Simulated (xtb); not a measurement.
xtb input (GFN2-xTB):

```bash
xtb mol.xyz --gfn 2 --ohess tight --chrg 0 --uhf 0
```
mol.xyz:
```
11

N     -2.05356230    -1.20547618     0.31533565
C     -0.80390475    -0.56224367     0.14486403
C      0.41990839    -1.21988595     0.09723972
C      1.45493161    -0.34926950    -0.09861212
S      0.95634117     1.29340113    -0.18793183
C     -0.69064411     0.81676824    -0.01748607
H     -2.87357472    -0.67314077     0.09499803
H     -2.07939647    -2.13172239    -0.01403718
H      0.55826151    -2.28847189     0.21259721
H      2.51982898    -0.60122275    -0.12217888
H     -1.43992620     1.57371646    -0.02327123
```

Output:

```
           -------------------------------------------------
          |                Calculation Setup                |
           -------------------------------------------------

           -------------------------------------------------
          |                 G F N 2 - x T B                 |
           -------------------------------------------------

        Reference                      10.1021/acs.jctc.8b01176
      * Hamiltonian:
        H0-scaling (s, p, d)           1.850000    2.230000    2.230000
        zeta-weighting                 0.500000
      * Dispersion:
        s8                             2.700000
        a1                             0.520000
        a2                             5.000000
        s9                             5.000000
      * Repulsion:
        kExp                           1.500000    1.000000
        rExp                           1.000000
      * Coulomb:
        alpha                          2.000000
        third order                    shell-resolved
        anisotropic                    true
        a3                             3.000000
        a5                             4.000000
        cn-shift                       1.200000
        cn-exp                         4.000000
        max-rad                        5.000000

          ...................................................
          :                      SETUP                      :
          :.................................................:
          :  # basis functions                  35          :
          :  # atomic orbitals                  34          :
          :  # shells                           18          :
          :  # electrons                        32          :
          :  max. iterations                   250          :
          :  Hamiltonian                  GFN2-xTB          :
          :  restarted?                      false          :
          :  GBSA solvation                  false          :
          :  PC potential                    false          :
          :  electronic temp.          300.0000000     K    :
          :  accuracy                    1.0000000          :
          :  -> integral cutoff          0.2500000E+02      :
          :  -> integral neglect         0.1000000E-07      :
          :  -> SCF convergence          0.1000000E-05 Eh   :
          :  -> wf. convergence          0.1000000E-03 e    :
          :  Broyden damping             0.4000000          :
          :  net charge                          0          :
          :  unpaired electrons                  0          :
          ...................................................

 iter      E             dE          RMSdq      gap      omega  full diag
   1    -17.4651260 -0.174651E+02  0.433E+00    2.69       0.0  T
   2    -17.4832887 -0.181627E-01  0.260E+00    3.18       1.0  T
   3    -17.4773610  0.592769E-02  0.183E+00    3.32       1.0  T
   4    -17.4933950 -0.160340E-01  0.516E-01    3.18       1.0  T
   5    -17.4941952 -0.800157E-03  0.156E-01    3.19       1.0  T
   6    -17.4942089 -0.137432E-04  0.751E-02    3.20       1.0  T
[...]
     4   6 C       10   1 H                                       1.0716408
     6   6 C       11   1 H                                       1.0711784

 * 5 distinct bonds (by element types)

   Z      Z             #   av. dist./Å        max./Å        min./Å
   1 H    6 C           3     1.0728102     1.0756114     1.0711784
   6 C    6 C           3     1.3808158     1.4243514     1.3541393
   1 H    7 N           2     1.0085886     1.0085947     1.0085825
   6 C    7 N           1     1.3866339     1.3866339     1.3866339
   6 C   16 S           2     1.7208217     1.7239155     1.7177280

           -------------------------------------------------
          |               Frequency Printout                |
           -------------------------------------------------
 projected vibrational frequencies (cm⁻¹)
eigval :       -0.00    -0.00    -0.00    -0.00     0.00     0.00
eigval :      247.57   295.21   349.83   397.83   533.99   570.22
eigval :      651.98   679.36   691.94   751.39   821.38   837.28
eigval :      871.62   968.70  1045.73  1079.95  1155.87  1212.34
eigval :     1409.91  1468.41  1505.60  1604.56  3124.29  3164.96
eigval :     3168.26  3445.17  3494.38
 reduced masses (amu)
   1: 18.45   2: 12.56   3: 13.32   4: 24.99   5: 14.36   6: 18.19   7: 13.21   8:  1.80
   9: 10.88  10: 12.63  11: 20.47  12:  9.82  13: 13.62  14:  6.13  15:  2.35  16:  3.31
  17:  3.37  18: 13.99  19: 14.22  20:  7.95  21:  3.15  22:  1.71  23:  5.94  24:  5.32
  25: 10.61  26: 10.09  27:  4.34  28: 11.50  29:  1.84  30:  1.89  31:  1.86  32:  1.46
  33:  2.14
 IR intensities (km·mol⁻¹)
   1:  0.47   2:  0.49   3:  0.40   4:  1.03   5:  0.34   6:  0.08   7:  3.31   8: 27.14
   9:  0.68  10:  1.01  11: 11.66  12: 32.94  13: 62.44  14:255.61  15:  6.49  16: 31.77
  17:  5.58  18: 16.07  19:  9.80  20:  2.97  21:  5.50  22:  2.37  23: 36.54  24: 36.62
  25: 40.05  26: 11.57  27: 39.60  28:164.69  29: 21.07  30:  9.09  31: 11.57  32:  1.69
  33:  0.30
 Raman intensities (Ä⁴*amu⁻¹)
   1:  0.00   2:  0.00   3:  0.00   4:  0.00   5:  0.00   6:  0.00   7:  0.00   8:  0.00
   9:  0.00  10:  0.00  11:  0.00  12:  0.00  13:  0.00  14:  0.00  15:  0.00  16:  0.00
  17:  0.00  18:  0.00  19:  0.00  20:  0.00  21:  0.00  22:  0.00  23:  0.00  24:  0.00
  25:  0.00  26:  0.00  27:  0.00  28:  0.00  29:  0.00  30:  0.00  31:  0.00  32:  0.00
Molecule has no symmetry elements
It seems to be the C1 point group
  33:  0.00
 output can be read by thermo (or use thermo option).
 writing <g98.out> molden fake output.
 recommended (thermochemical) frequency scaling factor: 1.0
           -------------------------------------------------
          |             Thermodynamic Functions             |
           -------------------------------------------------

c1  symmetry found (for desy threshold:  0.10E+00) used in thermo

          ...................................................
          :                      SETUP                      :
          :.................................................:
          :  # frequencies                          27      :
          :  # imaginary freq.                       0      :
          :  linear?                             false      :
          :  only rotor calc.                    false      :
          :  symmetry                               c1      :
          :  rotational number                       1      :
          :  scaling factor                  1.0000000      :
          :  rotor cutoff                   50.0000000 cm⁻¹ :
          :  imag. cutoff                  -20.0000000 cm⁻¹ :
          :.................................................:

    mode    ω/cm⁻¹     T·S(HO)/kcal·mol⁻¹    T·S(FR)/kcal·mol⁻¹   T·S(vib)
   ------------------------------------------------------------------------
       1    247.57    -0.52111 ( 99.83%)    -0.58255 (  0.17%)    -0.52121
       2    295.21    -0.43050 ( 99.92%)    -0.53043 (  0.08%)    -0.43058
   ------------------------------------------------------------------------

   temp. (K)  partition function   enthalpy   heat capacity  entropy
                                   cal/mol     cal/K/mol   cal/K/mol   J/K/mol
 298.15  VIB   3.94                 1749.239     15.672      8.595
         ROT  0.148E+06              888.752      2.981     26.645
         INT  0.585E+06             2637.991     18.653     35.240
         TR   0.955E+27             1481.254      4.968     39.675
         TOT                        4119.2454    23.6211    74.9147   313.4432

       T/K    H(0)-H(T)+PV         H(T)/Eh          T*S/Eh         G(T)/Eh
   ------------------------------------------------------------------------
    298.15    0.656444E-02    0.875481E-01    0.355944E-01    0.519537E-01
   ------------------------------------------------------------------------

         :::::::::::::::::::::::::::::::::::::::::::::::::::::
         ::                  THERMODYNAMIC                  ::
         :::::::::::::::::::::::::::::::::::::::::::::::::::::
         :: total free energy         -17.199521234428 Eh   ::
         ::.................................................::
         :: total energy              -17.251474958072 Eh   ::
         :: zero point energy           0.080983686613 Eh   ::
         :: G(RRHO) w/o ZPVE           -0.029029962970 Eh   ::
         :: G(RRHO) contrib.            0.051953723644 Eh   ::
         :::::::::::::::::::::::::::::::::::::::::::::::::::::

optimized geometry written to: xtbopt.xyz

           -------------------------------------------------
          | TOTAL ENERGY              -17.251474958072 Eh   |
          | TOTAL ENTHALPY            -17.163926836037 Eh   |
          | TOTAL FREE ENERGY         -17.199521234428 Eh   |
          | GRADIENT NORM               0.000150047244 Eh/α |
          | HOMO-LUMO GAP               3.383954307683 eV   |
           -------------------------------------------------

------------------------------------------------------------------------
------------------------------------------------------------------------
 total:
 SCF:
 ANC optimizer:
Note: The following floating-point exceptions are signalling: IEEE_UNDERFLOW_FLAG IEEE_DENORMAL
normal termination of xtb
 analytical hessian:
```
